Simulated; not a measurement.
Reactions of `C[Si](S)(Cl)Cl`.

Calculated with an electronic-structure code (gas phase, PBE0-D4/def2-TZVP geometries, no zero-point term in ΔE). CCSD(T)/CBS is the MP2 limit (def2-TZVPP, def2-QZVPP) plus CCSD(T) − MP2 in def2-TZVPP, frozen cores. This one scheme is used for every species. DFT in def2-TZVPP. One conformer a species, not always the lowest.

```csv
reaction,CCSD(T)/CBS(def2) (kJ/mol)
`C[Si](S)(Cl)Cl` + SiH₄ → `C[Si]([SiH3])(Cl)Cl` + H₂S,62
`C[Si](S)(Cl)Cl` + H₂ → `S[SiH](Cl)Cl` + CH₄,-10
`C[Si](S)(Cl)Cl` + HCl → `C[Si](Cl)(Cl)Cl` + H₂S,-38
`C[Si](S)(Cl)Cl` → `CCl` + `S[Si]Cl`,?
`C[Si](S)(Cl)Cl` + H₂S → `S[Si](S)(Cl)Cl` + CH₄,-52
`C[Si](S)(Cl)Cl` + benzene → `C[Si](Cl)(Cl)c1ccccc1` + H₂S,?
`C[Si](S)(Cl)Cl` + `CO[SiH](N)N` → `CO[Si](S)(Cl)Cl` + `C[SiH](N)N`,18
`C[Si](S)(Cl)Cl` + `C=O` → `C[Si](S)(Cl)C=O` + HCl,113
`C[Si](S)(Cl)Cl` + `CB(N)C[SiH3]` → `C[Si](N)(Cl)Cl` + `CB(S)C[SiH3]`,?
`C[Si](S)(Cl)Cl` → `CS[SiH](Cl)Cl`,63
```

(1) Fill in the missing values. (Estimate.)

Largest T1 diagnostic: 0.015, for `C=O`.

Answers

(1) Computed: `C[Si](S)(Cl)Cl` → `CCl` + `S[Si]Cl`: +312.5 kJ/mol; `C[Si](S)(Cl)Cl` + benzene → `C[Si](Cl)(Cl)c1ccccc1` + H₂S: +51.2 kJ/mol; `C[Si](S)(Cl)Cl` + `CB(N)C[SiH3]` → `C[Si](N)(Cl)Cl` + `CB(S)C[SiH3]`: +31.6 kJ/mol.

Wall times of runs on species here: PBE0-D4/def2-TZVP vibrational analysis (16 runs), 0.15 s to 8.4 min each. They ran on 2 to 4 threads of various AMD EPYC and Arm Neoverse processors (where recorded). Some shared hosts; development build.
